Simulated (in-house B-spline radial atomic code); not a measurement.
# Binding energies in Ra VIII (Ra7+)

NIST's tabulated ground configuration is [Xe] 4f14 5d10 6s2 6p1; each binding energy is the energy of the ion with one electron taken from that subshell, relaxed, less that of the parent. All numbers are computed (Dirac-Hartree-Fock, average of configuration; Fermi nucleus of rms radius 5.7211 fm) with a B-spline radial code for spherical atoms, not measured. Energies include first-order Breit, QED and recoil terms.

```json
{"subshell": "2s", "X-ray name": "L1", "binding energy (eV)": "19331.7", "-ε (eV)": "19473.6", "relaxation (eV)": "57.0"}
{"subshell": "3s", "X-ray name": "M1", "binding energy (eV)": "4922", "-ε (eV)": "4970.5", "relaxation (eV)": "30.6"}
{"subshell": "3d3/2", "X-ray name": "M4", "binding energy (eV)": "3343", "-ε (eV)": "3382.3", "relaxation (eV)": "32.7"}
{"subshell": "3d5/2", "X-ray name": "M5", "binding energy (eV)": "3200.3", "-ε (eV)": "3236.5", "relaxation (eV)": "31.8"}
{"subshell": "4s", "X-ray name": "N1", "binding energy (eV)": "1307.3", "-ε (eV)": "1323.7", "relaxation (eV)": "12.1"}
{"subshell": "4d3/2", "X-ray name": "N4", "binding energy (eV)": "733.3", "-ε (eV)": "745.1", "relaxation (eV)": "10.8"}
{"subshell": "4d5/2", "X-ray name": "N5", "binding energy (eV)": "700", "-ε (eV)": "710.8", "relaxation (eV)": "10.4"}
{"subshell": "4f5/2", "X-ray name": "N6", "binding energy (eV)": "378.9", "-ε (eV)": "389.6", "relaxation (eV)": "10.9"}
{"subshell": "4f7/2", "X-ray name": "N7", "binding energy (eV)": "371", "-ε (eV)": "381.2", "relaxation (eV)": "10.7"}
{"subshell": "5s", "X-ray name": "O1", "binding energy (eV)": "347.6", "-ε (eV)": "351.5", "relaxation (eV)": "3.0"}
{"subshell": "5d3/2", "X-ray name": "O4", "binding energy (eV)": "161.3", "-ε (eV)": "163.2", "relaxation (eV)": "1.8"}
{"subshell": "5d5/2", "X-ray name": "O5", "binding energy (eV)": "155.7", "-ε (eV)": "157.3", "relaxation (eV)": "1.7"}
{"subshell": "6s", "X-ray name": "P1", "binding energy (eV)": "111.8", "-ε (eV)": "112.4", "relaxation (eV)": "0.4"}
{"subshell": "6p", "X-ray name": "-", "binding energy (eV)": "90.91", "-ε (eV)": "91.20", "relaxation (eV)": "0.20"}
```

Relaxation = -ε minus the binding energy without Breit, QED and recoil terms.

Emission lines follow as differences of binding energies, with λ = 12398.42 eV·Å / E:

```tsv
line	holes	energy (eV)	wavelength (Å)
M5-N7	3d5/2 → 4f7/2	2829.3	4.3822
M4-N6	3d3/2 → 4f5/2	2964.1	4.1829
```

Question: What does it cost to remove both a 5d5/2 and a 6p electron?

Answer: 261.78 eV, which is 15.21 eV more than the two single binding energies together.

Question: What does it cost to remove both a 4f7/2 and a 4f5/2 electron?

Answer: 792.41 eV, which is 42.54 eV more than the two single binding energies together.

Time and hardware: 37 timed runs behind this needed 0.81 to 1.7 s of wall time each (median 0.98 s), on one thread (processor not recorded).
